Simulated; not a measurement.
A barrier at the coupled-cluster level

Start structure (C₂H₇In, singlet), relaxed at PBE0-D4/def2-TZVP:

In1  (1.774, 0.585, 1.239)
C2  (1.086, 1.518, -0.678)
H3  (-1.019, -0.581, -0.174)
C4  (-1.149, -1.429, 0.498)
H5  (0.081, 1.944, -0.578)
H6  (1.758, 2.327, -0.985)
H7  (1.058, 0.784, -1.491)
H8  (-0.314, -2.122, 0.385)
H9  (-1.196, -1.083, 1.532)
H10  (-2.077, -1.944, 0.252)
(Å)

The step: CH₃In ([CH3][In]) + CH₄ → CH₃In ([CH3][In]) + CH₄; bonds formed: In1–C4, C2–H3; bonds broken: In1–C2, H3–C4. Computed with an electronic-structure code (basis: def2-TZVPP and def2-QZVPP); correlated methods freeze the cores. Filled d shells of the heavier atoms are correlated. Core potentials replace the inner electrons of the atoms past krypton. The def2 sets are not built for correlating such inner shells, so the correlated values are less sure here. Extrapolation: Hartree–Fock as exp(−7.88 √X), correlation as X^−2.97. Energies below are by CCSD(T) at an estimated basis limit (MP2 extrapolated from triple and quadruple zeta, plus CCSD(T) − MP2 in triple zeta).

Problem. What are the electronic barrier and the energy of the step, from the start structure to the end structure? (Judge from chemistry; the value comes from the calculation.)

Solution. Computed: Barrier 1.798 eV; step energy 0.000 eV (both ends alike: a degenerate step); reverse barrier, their difference, 1.798 eV. Barrier and step energy count from the start structure, the reverse barrier from the end structure.

The saddle point: One imaginary mode of 1604i cm⁻¹.
```
  pair  start (Å)  saddle (Å)  end (Å)
In1–C4       3.63        2.52     2.24
 C2–H3       3.02        1.46     1.09
In1–C2       2.24        2.52     3.62
 H3–C4       1.09        1.46     3.01
```

Zero-point energy (harmonic, PBE0-D4): ZPE is 2.148 eV at the start and 2.059 eV at the saddle, so the barrier goes from 1.798 to 1.709 eV.

No T1 diagnostic of these runs exceeds 0.015.

Labels in which every atom is bracketed show which atoms are joined, not bond orders.

For scale, one of the runs: CCSD(T)/def2-TZVPP, 210 basis functions, launched by `dft run in.yaml --threads 4 --pin off --events-out ev --progress --plain --max-ram 9574MiB`. Hardware: 4 CPU threads of an Arm Neoverse V1, shared host. Wall time 68 s; peak host memory 3.2 GiB.
